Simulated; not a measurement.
Consider the ligand exchange at the Si–C bond: `NCC[SiH2]F` + orthosilicic acid → `O[Si](O)(O)O[SiH2]F` + `CCN`.

Program: an electronic-structure code. Geometries: PBE0-D4/def2-TZVP. ΔE: electronic, gas phase. CCSD(T)/CBS adds triple-zeta CCSD(T) − MP2 to the extrapolated MP2 energy (def2 sets, frozen cores). This one scheme is used for every species. Functionals use def2-TZVPP. Each species was taken in one conformer, which may not be the lowest.

```tsv
level	ΔE (kcal/mol)	difference from CCSD(T)/CBS
BLYP-D4	-30.8	0.0
BHLYP-D4	-33.7	-2.9
CAM-B3LYP-D4	-32.2	-1.4
ωB97X-V	-30.3	0.5
CAM-B3LYP	-32.0	-1.2
HF/def2-SVP	-33.8	-3.0
SCS-MP2/def2-TZVPP	-31.9	-1.1
HF/CBS(def2)	-36.7	-5.9
MP2/CBS(def2)	-30.8	0.0
CCSD/CBS(def2)	-31.5	-0.7
CCSD(T)/CBS	-30.8	0
```

Largest T1 diagnostic among the species: 0.012.

From BLYP to BHLYP (50 % exact exchange), in def2-TZVPP and without D4, ΔE moves by −2.6 kcal/mol. Leaving LDA and LC-ωPBE aside and taking each functional with its dispersion term where it has one, the values, not all of them listed here, spread over 6.3 kcal/mol, from BHLYP-D4 to revPBE-D4. In def2-TZVPP, CCSD(T) changes the Hartree–Fock value by +5.1 kcal/mol (the triples alone add +0.7 kcal/mol) and MP2 changes it by +5.1 kcal/mol.

CCSD(T)/CBS has its own doubt, a few kJ/mol and more with outer-core shells, so smaller differences from it don't rank the levels.

Wall times of runs on species here (9 to 13 atoms): BLYP-D4/def2-TZVPP single point (4 runs), 0.95 to 13 s each on 2 to 4 threads, plus one NVIDIA H100 GPU for one of the runs; PBE0-D4/def2-TZVP vibrational analysis (3 runs), 47 s to 4.1 min each on 2 to 4 threads. The processor was Arm Neoverse V2 (where recorded). Some hosts and some GPUs were shared, so the times are rough. The program was a development build.
